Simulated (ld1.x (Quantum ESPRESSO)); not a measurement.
Pseudopotential generation for Zn: TM semilocal, BLYP, scalar-relativistic.

Input for ld1.x (Quantum ESPRESSO) 7.5:

```
&input
   title='Zn', zed=30., rel=1, dft='BLYP', iswitch=3,
   config='[Ar] 3d10 4s1 4p1',
   nld=3, rlderiv=1.65, eminld=-12.0, emaxld=5.0, deld=0.04
 /
 &inputp
   pseudotype=1, tm=.true., lloc=1,
   nlcc=.true., new_core_ps=.true.,
   file_pseudopw='Zn.pp', file_wfcaegen='ae.wfc', file_wfcncgen='nc.wfc'
 /
3
3S  1  0   2.00   0.00  1.20  1.20  0.0
3D  3  2  10.00   0.00  1.50  1.50  0.0
3P  2  1   6.00   0.00  0.60  0.60  0.0
 &test
   configts(1)='3s2 3p6 3d10 4s1 4p1'
 /
```

Command:

```bash
ld1.x < Zn.in > Zn.out
```

Output (shortened: banner, matrices, multipoles, cross overlaps and the repeated all-electron block are left out):

```
Program LD1 v.7.5
     --------------------------- All-electron run ----------------------------

     Zn
     scalar relativistic calculation

     atomic number is 30.00
     dft =BLYP   lsd =0 sic =0 latt =0  beta=0.20 tr2=1.0E-14
     Exchange-correlation= BLYP
                           (   1   3   1   3   0   0   0)
     mesh =1201 r(mesh) =  99.36527 a.u. xmin = -7.00 dx = 0.01250
     1 Ry =  13.60569312 eV, c = 137.03599908

     n l     nl                  e(Ry)          e(Ha)          e(eV)
     1 0     1S 1( 2.00)      -700.4909      -350.2454     -9530.6636
     2 0     2S 1( 2.00)       -85.3062       -42.6531     -1160.6506
     2 1     2P 1( 6.00)       -73.9834       -36.9917     -1006.5960
     3 0     3S 1( 2.00)        -9.6420        -4.8210      -131.1866
     3 1     3P 1( 6.00)        -6.2807        -3.1403       -85.4531
     3 2     3D 1(10.00)        -0.9001        -0.4500       -12.2465
     4 0     4S 1( 1.00)        -0.5440        -0.2720        -7.4019
     4 1     4P 1( 1.00)        -0.1509        -0.0755        -2.0533

     final scf error:  7.2E-16 reached in  32 iterations

     Etot =   -3592.415321 Ry,   -1796.207661 Ha,  -48877.300432 eV

     Ekin =    3649.801784 Ry,    1824.900892 Ha,   49658.083039 eV
     Encl =   -8651.285617 Ry,   -4325.642808 Ha, -117706.737219 eV
     Eh   =    1552.703469 Ry,     776.351735 Ha,   21125.606915 eV
     Exc  =    -143.634958 Ry,     -71.817479 Ha,   -1954.253167 eV

     normalization and overlap integrals

     s(1S/1S) =  1.000000  <r> =   0.0503  <r2> =    0.0034  r(max) =   0.0329
     s(2S/2S) =  1.000000  <r> =   0.2262  <r2> =    0.0604  r(max) =   0.1894
     s(2P/2P) =  1.000000  <r> =   0.1982  <r2> =    0.0482  r(max) =   0.1513
     s(3S/3S) =  1.000000  <r> =   0.6812  <r2> =    0.5365  r(max) =   0.5908
     s(3P/3P) =  1.000000  <r> =   0.7134  <r2> =    0.6019  r(max) =   0.5908
     s(3D/3D) =  1.000000  <r> =   0.9047  <r2> =    1.1064  r(max) =   0.5620
     s(4S/4S) =  1.000000  <r> =   2.5508  <r2> =    7.6132  r(max) =   2.0366
     s(4P/4P) =  1.000000  <r> =   3.8990  <r2> =   18.5152  r(max) =   2.8542

     ------------------------ End of All-electron run ------------------------

     --------------------- Generating NC pseudopotential ---------------------

      Generating local pot.: lloc=1, matching radius rcloc =   0.6000

      Computing core charge for nlcc:

       r > 0.31 : true rho core
      Core charge pseudized with two Bessel functions
      Integrated core pseudo-charge :   9.66

      Wfc   3S  rcut= 1.190  Using Troullier-Martins method

      Wfc   3D  rcut= 1.490  Using Troullier-Martins method

     ------------------- End of pseudopotential generation -------------------

     Computing logarithmic derivative in   1.65711
     Computing logarithmic derivative in   1.65711
     Computing the partial wave expansion
     R is outside the sphere for l=    0 j= 0.00
       no projector for channel:   1
     R is outside the sphere for l=    2 j= 0.00

     ---------------------- Testing the pseudopotential ----------------------

     Zn
     scalar relativistic calculation

     atomic number is 30.00   valence charge is 20.00
     dft =BLYP   lsd =0 sic =0 latt =0  beta=0.20 tr2=1.0E-14
     mesh =1201 r(mesh) =  99.36527 xmin = -7.00 dx = 0.01250

     n l     nl             e AE (Ry)        e PS (Ry)    De AE-PS (Ry)
     1 0     3S   1( 2.00)       -9.64204       -9.64203       -0.00001
     2 1     3P   1( 6.00)       -6.28069       -6.28092        0.00023
     3 2     3D   1(10.00)       -0.90010       -0.90010        0.00000
     2 0     4S   1( 1.00)       -0.54403       -0.66092        0.11689  !
     3 1     4P   1( 1.00)       -0.15091       -0.15136        0.00044

     eps = 1.3E-15  iter = 20

     Etot =   -3592.415321 Ry,   -1796.207661 Ha,  -48877.300432 eV
     Etotps =  -491.547025 Ry,    -245.773512 Ha,   -6687.837971 eV

     Ekin =     196.261342 Ry,      98.130671 Ha,    2670.271594 eV
     Encl =    -990.807535 Ry,    -495.403768 Ha,  -13480.623268 eV
     Ehrt =     386.496181 Ry,     193.248090 Ha,    5258.548429 eV
     Ecxc =     -93.073942 Ry,     -46.536971 Ha,   -1266.335493 eV
     (Ecc =     -49.343727 Ry,     -24.671863 Ha,    -671.355600 eV)
     Epseu=       9.576930 Ry,       4.788465 Ha,     130.300766 eV

     ---------------------- End of pseudopotential test ----------------------
```

The potential misses its own reference levels by up to 1.6 eV, so it is not fit for use. ld1.x takes every shell without a wave as core, so the model core holds the 4p, 4s electrons as well and exchange and correlation see them twice. This cancels in the reference configuration, but the file is broken for other ones, and its errors say nothing about a proper core correction.

Generation and configuration tests took about 2.8 s on one core of a shared server CPU.

Transferability test of the new file with ld1.x, input:

```
&input
   title='Zn', zed=30., rel=1, dft='BLYP', iswitch=2,
   config='[Ar] 3d10 4s1 4p1'
 /
 &test
   file_pseudo='Zn.pp', nconf=8,
   configts(1)='3s2 3p6 3d10 4s1 4p1',
   configts(2)='3s2 3p6 3d10 4s2 4p0',
   configts(3)='3s2 3p6 3d10 4s1 4p0',
   configts(4)='3s2 3p6 3d10 4s0 4p0',
   configts(5)='3s2 3p6 3d9 4s2 4p0',
   configts(6)='3s1 3p6 3d10 4s2 4p0',
   configts(7)='3s2 3p6 3d8 4s0 4p0',
   configts(8)='3s2 3p6 3d9 4s0 4p0'
 /
```

```bash
ld1.x < Zn.test.in > Zn.test.out
```

Pseudopotential blocks of its output, shortened (energy terms left out):

```
     ---------------------- Testing the pseudopotential ----------------------

     n l     nl             e AE (Ry)        e PS (Ry)    De AE-PS (Ry)
     1 0     3S   1( 2.00)       -9.64204       -9.64203       -0.00001
     2 1     3P   1( 6.00)       -6.28069       -6.28092        0.00023
     3 2     3D   1(10.00)       -0.90010       -0.90010        0.00000
     2 0     4S   1( 1.00)       -0.54403       -0.66092        0.11689  !
     3 1     4P   1( 1.00)       -0.15091       -0.15136        0.00044

     eps = 1.6E-15  iter = 29

     Etot =   -3592.415321 Ry,   -1796.207661 Ha,  -48877.300432 eV
     Etotps =  -491.547025 Ry,    -245.773513 Ha,   -6687.837981 eV

     ---------------------- End of pseudopotential test ----------------------

          ---------------------- Testing the pseudopotential ----------------------

     n l     nl             e AE (Ry)        e PS (Ry)    De AE-PS (Ry)
     1 0     3S   1( 2.00)       -9.47788       -9.41743       -0.06046  !
     2 1     3P   1( 6.00)       -6.11616       -6.05955       -0.05661  !
     3 2     3D   1(10.00)       -0.73890       -0.68665       -0.05225  !
     2 0     4S   1( 2.00)       -0.43820       -0.51554        0.07734  !
     3 1     4P   1( 0.00)       -0.08142       -0.07584       -0.00558  !

     eps = 2.9E-15  iter = 24

     Etot =   -3592.790775 Ry,   -1796.395388 Ha,  -48882.408744 eV
     Etotps =  -492.023901 Ry,    -246.011950 Ha,   -6694.326205 eV
     dEtot_ae =      -0.375454 Ry
     dEtot_ps =      -0.476876 Ry,   Delta E=       0.101422 Ry

     ---------------------- End of pseudopotential test ----------------------

          ---------------------- Testing the pseudopotential ----------------------

     n l     nl             e AE (Ry)        e PS (Ry)    De AE-PS (Ry)
     1 0     3S   1( 2.00)      -10.19298      -10.20581        0.01283  !
     2 1     3P   1( 6.00)       -6.83211       -6.84526        0.01314  !
     3 2     3D   1(10.00)       -1.45013       -1.46393        0.01380  !
     2 0     4S   1( 1.00)       -1.03834       -1.18695        0.14861  !
     3 1     4P   1( 0.00)       -0.58041       -0.60344        0.02303  !

     eps = 4.7E-15  iter = 20

     Etot =   -3592.060193 Ry,   -1796.030096 Ha,  -48872.468663 eV
     Etotps =  -491.181134 Ry,    -245.590567 Ha,   -6682.859772 eV
     dEtot_ae =       0.355128 Ry
     dEtot_ps =       0.365892 Ry,   Delta E=      -0.010763 Ry

     ---------------------- End of pseudopotential test ----------------------

          ---------------------- Testing the pseudopotential ----------------------

     n l     nl             e AE (Ry)        e PS (Ry)    De AE-PS (Ry)
     1 0     3S   1( 2.00)      -11.02162      -11.12470        0.10308  !
     2 1     3P   1( 6.00)       -7.66134       -7.75867        0.09733  !
     3 2     3D   1(10.00)       -2.27024       -2.36179        0.09155  !
     2 0     4S   1( 0.00)       -1.71581       -1.94771        0.23190  !
     3 1     4P   1( 0.00)       -1.17609       -1.24566        0.06957  !

     eps = 2.5E-15  iter = 25

     Etot =   -3590.688886 Ry,   -1795.344443 Ha,  -48853.811080 eV
     Etotps =  -489.620406 Ry,    -244.810203 Ha,   -6661.624994 eV
     dEtot_ae =       1.726436 Ry
     dEtot_ps =       1.926619 Ry,   Delta E=      -0.200184 Ry

     ---------------------- End of pseudopotential test ----------------------

          ---------------------- Testing the pseudopotential ----------------------

     n l     nl             e AE (Ry)        e PS (Ry)    De AE-PS (Ry)
     1 0     3S   1( 2.00)      -10.73607      -10.67128       -0.06479  !
     2 1     3P   1( 6.00)       -7.36200       -7.30399       -0.05802  !
     3 2     3D   1( 9.00)       -1.92721       -1.86503       -0.06218  !
     2 0     4S   1( 2.00)       -1.16981       -1.31382        0.14400  !
     3 1     4P   1( 0.00)       -0.66198       -0.65866       -0.00332

     eps = 3.5E-15  iter = 19

     Etot =   -3591.481639 Ry,   -1795.740819 Ha,  -48864.597036 eV
     Etotps =  -490.770002 Ry,    -245.385001 Ha,   -6677.266040 eV
     dEtot_ae =       0.933682 Ry
     dEtot_ps =       0.777023 Ry,   Delta E=       0.156659 Ry

     ---------------------- End of pseudopotential test ----------------------

          ---------------------- Testing the pseudopotential ----------------------

     n l     nl             e AE (Ry)        e PS (Ry)    De AE-PS (Ry)
     1 0     3S   1( 1.00)      -10.82674      -10.84393        0.01719  !
     2 1     3P   1( 6.00)       -7.45113       -7.43891       -0.01222  !
     3 2     3D   1(10.00)       -1.99834       -1.94719       -0.05116  !
     2 0     4S   1( 2.00)       -1.17665       -1.33200        0.15535  !
     3 1     4P   1( 0.00)       -0.66482       -0.65929       -0.00553  !

     eps = 5.3E-15  iter = 21

     Etot =   -3582.665231 Ry,   -1791.332615 Ha,  -48744.643690 eV
     Etotps =  -481.918847 Ry,    -240.959424 Ha,   -6556.839946 eV
     dEtot_ae =       9.750091 Ry
     dEtot_ps =       9.628178 Ry,   Delta E=       0.121913 Ry

     ---------------------- End of pseudopotential test ----------------------

          ---------------------- Testing the pseudopotential ----------------------

     n l     nl             e AE (Ry)        e PS (Ry)    De AE-PS (Ry)
     1 0     3S   1( 2.00)      -14.29718      -14.47001        0.17283  !
     2 1     3P   1( 6.00)      -10.90317      -11.06342        0.16025  !
     3 2     3D   1( 8.00)       -5.38788       -5.49685        0.10897  !
     2 0     4S   1( 0.00)       -3.67939       -4.11582        0.43642  !
     3 1     4P   1( 0.00)       -2.93017       -3.02768        0.09750  !

     eps = 3.4E-15  iter = 15

     Etot =   -3583.167579 Ry,   -1791.583789 Ha,  -48751.478485 eV
     Etotps =  -481.881703 Ry,    -240.940852 Ha,   -6556.334574 eV
     dEtot_ae =       9.247743 Ry
     dEtot_ps =       9.665322 Ry,   Delta E=      -0.417580 Ry

     ---------------------- End of pseudopotential test ----------------------

          ---------------------- Testing the pseudopotential ----------------------

     n l     nl             e AE (Ry)        e PS (Ry)    De AE-PS (Ry)
     1 0     3S   1( 2.00)      -12.55845      -12.70213        0.14368  !
     2 1     3P   1( 6.00)       -9.18318       -9.31849        0.13531  !
     3 2     3D   1( 9.00)       -3.72706       -3.83945        0.11239  !
     2 0     4S   1( 0.00)       -2.64331       -2.96826        0.32495  !
     3 1     4P   1( 0.00)       -1.99313       -2.07836        0.08523  !

     eps = 7.2E-15  iter = 18

     Etot =   -3587.708874 Ry,   -1793.854437 Ha,  -48813.265956 eV
     Etotps =  -486.536760 Ry,    -243.268380 Ha,   -6619.669856 eV
     dEtot_ae =       4.706447 Ry
     dEtot_ps =       5.010265 Ry,   Delta E=      -0.303818 Ry

     ---------------------- End of pseudopotential test ----------------------
```
